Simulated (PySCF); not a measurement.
Simulated C 1s region for `FC[C@@H]1C[O][GeH2][O]1`, binding energy against the vacuum level.

Every computed line was given a Gaussian of 0.5 eV full width at half maximum and an area set by the number of equivalent atoms; the highest printed point is 100. Theory: delta-SCF UKS SCAN, pcX-2 on the ionised atom, pcseg-1 elsewhere, spin-free X2C in PySCF 2.14.0.

```csv
binding energy (eV),intensity
291.5,0
291.6,1
291.7,3
291.8,10
291.9,24
292.0,46
292.1,73
292.2,95
292.3,100
292.4,86
292.5,60
292.6,36
292.7,23
292.8,23
292.9,32
293.0,45
293.1,52
293.2,48
293.3,36
293.4,22
293.5,10
293.6,4
293.7,1
293.8,0
```

Problem. Count the maxima, the lines and the sites behind this envelope.

Solution. The curve has 2 maxima (at 292.3 and 293.1 eV). Under it lie 3 lines from 3 inequivalent carbon sites. At this width some lines have no maximum of their own.

Problem. Decompose the envelope and assign each component. Numbering: `[F:1][CH2:2][C@@H:3]1[CH2:4][O:5][GeH2:6][O:7]1`.

Solution. 
```tsv
position (eV)	relative area	line	atoms	environment
292.22	1	C 1s	C4	sp3 carbon bound to oxygen
292.33	1	C 1s	C3	sp3 carbon bound to oxygen
293.12	1	C 1s	C2	sp3 C–F carbon
```

The listed C 1s values span 0.90 eV, from C4 (bonded to O, C and 2 H) to C2 (bonded to F, C and 2 H). Summing the Pauling electronegativity differences to the bonded atoms, each weighted by its formal bond order, gives +0.19 for the lowest site and +0.73 for the highest; no listed site has a larger sum than the highest.

The curve has no shake-up lines and no vibrational structure. One conformer (not necessarily the lowest) at the PBE0-D3(BJ)/def2-SVP geometry, without solvent, vibrations or thermal averaging.

The PySCF run behind this (14 atoms in its input) took 63 s on one thread of Arm Neoverse V1, with a peak memory of 0.59 GiB. The host was shared with other jobs, which can slow a run.
